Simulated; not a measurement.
Species: Sg11+. Configuration: [Rn] 5f7 7s2 (not the ground configuration).

Method: scalar-relativistic Kohn-Sham, exchange-only r2SCAN, spin-polarised, spherical densities, finite nucleus; open shells are filled with parallel spins first (spin-orbit coupling, left out, can overturn this in heavy ions); meta-GGA in the generalised Kohn-Sham scheme; Fermi nuclear charge, rms radius 5.97 fm (estimated from 0.836 A^(1/3) + 0.57 fm); computed with a radial shooting solver on a logarithmic mesh with Libxc functionals.

Energy parts (eV):
part                   energy
total             -1099633.10
kinetic            1393916.22
electron-nucleus  -2854381.93
Hartree             377097.55
exchange            -16264.95

Orbitals (lengths in bohr, moments of r in powers of bohr; r(max) is where P^2 peaks):
| orbital | occ. | eigenvalue (eV) | r(max) | <1/r> |
|---|---|---|---|---|
| 1s up | 1 | -166099.8 | 0.006074 | 163.2 |
| 1s down | 1 | -166099.8 | 0.006074 | 163.2 |
| 2s up | 1 | -33153.49 | 0.03812 | 38.58 |
| 2s down | 1 | -33153.46 | 0.03812 | 38.58 |
| 2p up | 3 | -25888.61 | 0.03432 | 29.09 |
| 2p down | 3 | -25888.55 | 0.03432 | 29.09 |
| 3s up | 1 | -8933.741 | 0.1093 | 13.95 |
| 3s down | 1 | -8931.102 | 0.1093 | 13.95 |
| 3p up | 3 | -6972.656 | 0.1160 | 11.36 |
| 3p down | 3 | -6969.737 | 0.1160 | 11.36 |
| 3d up | 5 | -5634.243 | 0.09584 | 10.31 |
| 3d down | 5 | -5631.968 | 0.09582 | 10.31 |
| 4s up | 1 | -2641.929 | 0.2422 | 6.114 |
| 4s down | 1 | -2640.723 | 0.2423 | 6.109 |
| 4p up | 3 | -2003.180 | 0.2662 | 5.130 |
| 4p down | 3 | -2002.497 | 0.2663 | 5.127 |
| 4d up | 5 | -1490.495 | 0.2687 | 4.607 |
| 4d down | 5 | -1489.521 | 0.2689 | 4.605 |
| 4f up | 7 | -994.7160 | 0.2282 | 4.257 |
| 4f down | 7 | -992.4920 | 0.2284 | 4.256 |
| 5s up | 1 | -813.9592 | 0.4880 | 2.859 |
| 5s down | 1 | -806.7365 | 0.4864 | 2.879 |
| 5p up | 3 | -604.4807 | 0.5497 | 2.411 |
| 5p down | 3 | -595.0854 | 0.5477 | 2.425 |
| 5d up | 5 | -418.6624 | 0.6035 | 2.082 |
| 5d down | 5 | -408.4943 | 0.6016 | 2.087 |
| 5f up | 7 | -241.7677 | 0.6701 | 1.711 |
| 5f down | 0 | -232.1305 | 0.6701 | 1.700 |
| 6s up | 1 | -285.6906 | 0.9507 | 1.393 |
| 6s down | 1 | -279.7401 | 0.9568 | 1.368 |
| 6p up | 3 | -219.0426 | 1.102 | 1.159 |
| 6p down | 3 | -215.3171 | 1.111 | 1.138 |
| 7s up | 1 | -134.8590 | 1.797 | 0.7348 |
| 7s down | 1 | -133.3493 | 1.817 | 0.7300 |

The highest occupied level is 7s down at -133.35 eV. The configuration is held as typed, so some empty levels lie below it. Summed over all electrons, <r^2> = 33.55 bohr^2, which gives a Langevin (diamagnetic) susceptibility term of -26.6 x 10^-6 cm^3/mol. Spin moment in Bohr magnetons: 7. The electron density at the nucleus is 2.341e+07 e/bohr^3 (large components only). The density falls to 0.001 e/bohr^3 at r = 3.05 bohr.

Run on one thread of a shared host, so times are rough (Arm Neoverse N1): 0.39 s of CPU time, 0.39 s wall, 12 iterations on 2189 mesh points.
